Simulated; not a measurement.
`[OH][Ti]([OH])([OH])[Cl]` + `CC(C)[O][Al]([F])[Cl]` → `CC(C)[O][Ti]([OH])([OH])[OH]` + `[F][Al]([Cl])[Cl]`  (redistribution)

Isolated molecules relaxed with PBE0-D4/def2-TZVP; ΔE leaves out vibrations. CCSD(T)/CBS adds triple-zeta CCSD(T) − MP2 to the extrapolated MP2 energy (def2 sets, frozen cores). This one scheme is used for every species. DFT in def2-TZVPP. B3LYP here is the variant with VWN-RPA as its local correlation; programs differ in this. For Ti outer-core shells are correlated without core-valence functions, which leaves a few kJ/mol of doubt a bond. Scalar relativity is left out up to krypton. One conformer a species, not always the lowest.

`[OH][Ti]([OH])([OH])[Cl]`:

Z-matrix (Å, degrees):
```
Ti
O 1 1.786
O 1 1.781 2 109.3
O 1 1.780 2 108.5 3 121.6
Cl 1 2.220 2 110.9 3 -119.4
H 2 0.959 1 129.5 3 23.3
H 3 0.957 1 135.9 2 128.1
H 4 0.958 1 134.3 2 147.1
```

`CC(C)[O][Al]([F])[Cl]`:

```xyz
14

C     0.062   -0.067    1.558
C     0.757   -0.141    0.213
C     0.412   -1.409   -0.542
O     0.448    0.998   -0.566
Al   -0.932    1.669   -1.214
F    -2.412    0.988   -1.011
Cl   -0.800    3.417   -2.315
H     0.358   -0.903    2.196
H     0.319    0.861    2.072
H    -1.024   -0.109    1.429
H     1.842   -0.111    0.375
H     0.723   -2.293    0.020
H     0.915   -1.426   -1.511
H    -0.668   -1.474   -0.705
```

`CC(C)[O][Ti]([OH])([OH])[OH]`:

Cartesian coordinates in Å:
```
C 1.730 0.778 -0.764
C 0.753 1.092 0.352
C -0.324 2.066 -0.081
O 0.159 -0.095 0.823
Ti -0.773 -1.540 0.378
O -1.287 -1.419 -1.353
O 0.233 -3.026 0.575
O -2.238 -1.625 1.436
H 1.202 0.340 -1.615
H 2.488 0.069 -0.424
H 2.236 1.686 -1.100
H 1.302 1.521 1.201
H -0.877 1.659 -0.932
H 0.116 3.020 -0.381
H -1.025 2.249 0.735
H -2.158 -1.231 -1.705
H 1.082 -3.142 1.002
H -2.619 -2.399 1.852
```

`[F][Al]([Cl])[Cl]`:

```xyz
4

F     1.353    0.863   -0.645
Al    0.076    0.048   -0.036
Cl   -0.316   -1.864   -0.708
Cl   -1.112    0.953    1.390
```

```tsv
level	ΔE (kJ/mol)	difference from CCSD(T)/CBS
PBE-D4	-0.9	3.5
r2SCAN-D4	3.0	7.4
PBE0-D4	1.0	5.4
B3LYP-D4	3.1	7.5
ωB97X-V	1.0	5.4
ωB97M-V	2.6	7.0
B2PLYP	4.1	8.5
PBE	0.9	5.3
r2SCAN	4.0	8.4
PBE0	2.7	7.1
B3LYP	5.5	9.9
HF/def2-TZVPP	5.8	10.2
MP2/def2-TZVPP	0.2	4.6
SCS-MP2/def2-TZVPP	0.7	5.1
CCSD/def2-TZVPP	-2.1	2.3
CCSD(T)/def2-TZVPP	-2.4	2.0
HF/def2-QZVPP	6.6	11.0
MP2/def2-QZVPP	-0.7	3.7
SCS-MP2/def2-QZVPP	-0.2	4.2
HF/CBS(def2)	6.8	11.2
MP2/CBS(def2)	-1.8	2.6
CCSD/CBS(def2)	-4.1	0.3
CCSD(T)/CBS	-4.4	0
```

Largest T1 diagnostic among the species: 0.024, so the coupled-cluster value is less sure than usual.

In def2-TZVPP, CCSD(T) changes the Hartree–Fock value by −8.2 kJ/mol (the triples alone add −0.3 kJ/mol) and MP2 changes it by −5.6 kJ/mol.

CCSD(T)/CBS has its own doubt, a few kJ/mol and more with outer-core shells, so smaller differences from it don't rank the levels.

Wall-clock times of runs on species here (4 to 18 atoms): PBE-D4/def2-TZVPP single point (4 runs), 0.5 to 6 s each on 2 to 4 threads, plus one NVIDIA H100 GPU for 2 of the runs; wB97X-V/def2-TZVPP single point (4 runs), 1.4 to 9.5 s each on 2 to 4 threads, plus one NVIDIA H100 GPU for 2 of the runs; B3LYP-D4/def2-TZVPP single point (4 runs), 0.9 to 6 s each on 2 to 4 threads, plus one NVIDIA H100 GPU for 2 of the runs; MP2/def2-QZVPP single point (3 runs), 4.6 to 18 s each on 2 to 4 threads, plus one NVIDIA H100 GPU for 2 of the runs; CCSD(T)/def2-TZVPP single point (4 runs), 2.7 s to 4 min each on 2 to 4 threads, plus one NVIDIA H100 GPU for 2 of the runs; PBE0-D4/def2-TZVP vibrational analysis (2 runs), 8 s to 2.2 min each on 4 threads. They ran on various AMD EPYC, Arm Neoverse and Intel Xeon processors. The hosts and some GPUs were shared, so the times are rough. The program was a development build.
